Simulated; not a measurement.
All-electron atom: Cd III in [Ar] 3d10 4s2 4p5.75 4d10 4f0.25 (fractional occupations, a model configuration).

All-electron calculation, scalar-relativistic Kohn-Sham, PBE, spin-polarised, spherical densities, finite nucleus; open shells are filled with parallel spins first (spin-orbit coupling, left out, can overturn this in heavy ions); Fermi nuclear charge, rms radius 4.6087 fm. Program: a radial shooting solver on a logarithmic mesh with Libxc functionals.

Energy parts (eV):
part                       energy
total                 -152187.802
kinetic                158356.550
electron-nucleus      -366955.282
Hartree                 60593.128
exchange-correlation    -4182.197

Orbitals (lengths in bohr, moments of r in powers of bohr):
orbital  occ.  eigenvalue (eV)      <r^4>
1s up       1        -26547.34  4.065e-06
1s down     1        -26547.28  4.065e-06
2s up       1        -3960.352  0.0007173
2s down     1        -3960.312  0.0007173
2p up       3        -3556.033  0.0005148
2p down     3        -3555.971  0.0005148
3s up       1        -756.3948    0.03299
3s down     1        -756.3327    0.03298
3p up       3        -623.7337    0.03516
3p down     3        -623.6630    0.03515
3d up       5        -416.0752    0.03311
3d down     5        -416.0018    0.03309
4s up       1        -128.2021      1.143
4s down     1        -127.9104      1.145
4p up       3         -89.1825      1.723
4p down  2.75         -88.9103      1.728
4d up       5         -33.3593      6.215
4d down     5         -33.1549      6.249
5s up       0         -22.9850      66.68
5s down     0         -22.8519      64.81
5p up       0         -16.0175      152.0
5p down     0         -15.7959      141.1
5d up       0          -8.4215       1016
4f up    0.25          -5.1590       3793

The highest occupied level is 4f up at -5.159 eV. The configuration is held as typed, so some empty levels lie below it. Spin moment in Bohr magnetons: 0.5. The density falls to 0.001 e/bohr^3 at r = 3.23 bohr. Summed over all electrons, <r^2> = 41.24 bohr^2, which gives a Langevin (diamagnetic) susceptibility term of -32.7 x 10^-6 cm^3/mol.

The calculation behind this took 0.38 s on one thread (processor not recorded).
